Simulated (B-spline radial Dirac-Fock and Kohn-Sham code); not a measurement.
## Electron momentum distribution of Lr⁶⁷⁺: Compton profiles

System: lawrencium as Lr⁶⁷⁺, 1s2 2s2 2p6 3s2 3p6 3d10 4s2 4p6.

Model: the impulse approximation on Dirac-Fock orbitals of the configuration average with a finite nucleus. Program: a B-spline atomic structure program. pz is in atomic units of momentum; subshell profiles are per electron, for a selection of subshells; open shells are spread over both j values by their weights.

```tsv
pz	J total	J 3s1/2	J 3p3/2	J 4p1/2	J 4p3/2
0	1.114	0.0479	0.0318	0.0519	0.0568
0.6	1.111	0.0477	0.0318	0.0519	0.0568
0.8	1.109	0.0475	0.0318	0.0519	0.0567
1	1.106	0.0473	0.0318	0.0519	0.0567
1.2	1.103	0.0471	0.0318	0.0519	0.0567
1.4	1.099	0.0468	0.0318	0.0519	0.0566
1.6	1.094	0.0465	0.0318	0.0518	0.0566
1.8	1.089	0.0462	0.0318	0.0517	0.0564
2	1.083	0.0458	0.0318	0.0516	0.0563
2.5	1.065	0.0446	0.0318	0.0512	0.0556
3	1.043	0.0433	0.0317	0.0505	0.0546
4	0.9879	0.0400	0.0315	0.0481	0.0509
5	0.9209	0.0362	0.0310	0.0440	0.0450
7	0.7732	0.0278	0.0292	0.0319	0.0294
10	0.5932	0.0162	0.0240	0.0139	0.0111
15	0.4262	0.00582	0.0126	0.00502	0.00614
20	0.2944	0.00383	0.00487	0.00451	0.00424
30	0.1344	0.00312	0.00153	0.00100	0.000626
40	0.07080	0.00131	0.00141	0.000306	0.000468
60	0.02534	0.000155	0.000562	0.000238	0.000218
100	0.006508	0.000101	5.43e-05	5.20e-05	2.11e-05
```

J(0) = 1.114. The 4p3/2 subshell gives the largest part, 20 %.

Mean momentum ⟨p⟩ by subshell (a.u.): 1s1/2 142, 2s1/2 50.1, 2p1/2 64.2, 2p3/2 47.4, 3s1/2 24.7, 3p1/2 29.2, 3p3/2 24.3, 3d3/2 28.9, 3d5/2 27.6, 4s1/2 15.0, 4p1/2 16.8, 4p3/2 15.0.

Values without a named source are computed, but for edge energies of neutral atoms, which are taken from tables.
